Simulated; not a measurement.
Ra37+, 51 electrons, occupied as [Kr] 4d10 4f5.

Method: scalar-relativistic Kohn-Sham, exchange-only LDA, spin-polarised, spherical densities, point nucleus; open shells are filled with parallel spins first (spin-orbit coupling, left out, can overturn this in heavy ions); computed with a radial shooting solver on a logarithmic mesh with Libxc functionals.

Energy parts (hartree):
part                   energy
total             -24189.3898
kinetic            28099.7736
electron-nucleus  -58187.1234
Hartree             6257.3400
exchange            -359.3800

Orbitals (lengths in bohr, moments of r in powers of bohr; <r^-3> diverges for s and p1/2; r(90%) holds 90 % of the orbital's charge):
| orbital | occ. | eigenvalue (hartree) | <r^-3> | <r^2> | r(90%) | <r> |
|---|---|---|---|---|---|---|
| 1s down | 1 | -3880.256 | - | 0.0002960 | 0.0268 | 0.01456 |
| 1s up | 1 | -3880.255 | - | 0.0002960 | 0.0268 | 0.01456 |
| 2s up | 1 | -755.6927 | - | 0.004451 | 0.0954 | 0.06119 |
| 2s down | 1 | -755.6757 | - | 0.004450 | 0.0954 | 0.06119 |
| 2p up | 3 | -644.8979 | 39410 | 0.003898 | 0.0922 | 0.05641 |
| 2p down | 3 | -644.8834 | 39410 | 0.003897 | 0.0922 | 0.05641 |
| 3s up | 1 | -226.1975 | - | 0.02834 | 0.231 | 0.1574 |
| 3s down | 1 | -225.9111 | - | 0.02830 | 0.231 | 0.1573 |
| 3p up | 3 | -195.0255 | 9474 | 0.02986 | 0.240 | 0.1605 |
| 3p down | 3 | -194.7292 | 9496 | 0.02980 | 0.240 | 0.1603 |
| 3d up | 5 | -166.3419 | 1093 | 0.02472 | 0.225 | 0.1455 |
| 3d down | 5 | -166.1086 | 1096 | 0.02466 | 0.225 | 0.1454 |
| 4s up | 1 | -90.45956 | - | 0.1226 | 0.469 | 0.3300 |
| 4s down | 1 | -90.05938 | - | 0.1228 | 0.470 | 0.3303 |
| 4p up | 3 | -79.64792 | 2772 | 0.1374 | 0.499 | 0.3483 |
| 4p down | 3 | -79.27193 | 2758 | 0.1377 | 0.500 | 0.3488 |
| 4d up | 5 | -68.52077 | 304.3 | 0.1422 | 0.516 | 0.3525 |
| 4d down | 5 | -68.14843 | 302.4 | 0.1427 | 0.517 | 0.3531 |
| 4f up | 5 | -57.27399 | 72.55 | 0.1261 | 0.500 | 0.3323 |
| 4f down | 0 | -56.84649 | 72.28 | 0.1268 | 0.502 | 0.3332 |

The highest occupied level is 4f up at -1558.5 eV. The density falls to 0.001 e/bohr^3 at r = 1.03 bohr. For comparison, the ionisation energy in NIST's Atomic Spectra Database is 1610 eV (theoretical). In exact Kohn-Sham theory the highest level is minus the ionisation energy, but local and semilocal functionals leave it too shallow, through self-interaction and a potential that decays too fast; potentials with the right tail come closer. Summed over all electrons, <r^2> = 3.641 bohr^2, which gives a Langevin (diamagnetic) susceptibility term of -2.88 x 10^-6 cm^3/mol.

Run time: the run behind this took 0.21 s of wall time on one thread (processor not recorded).
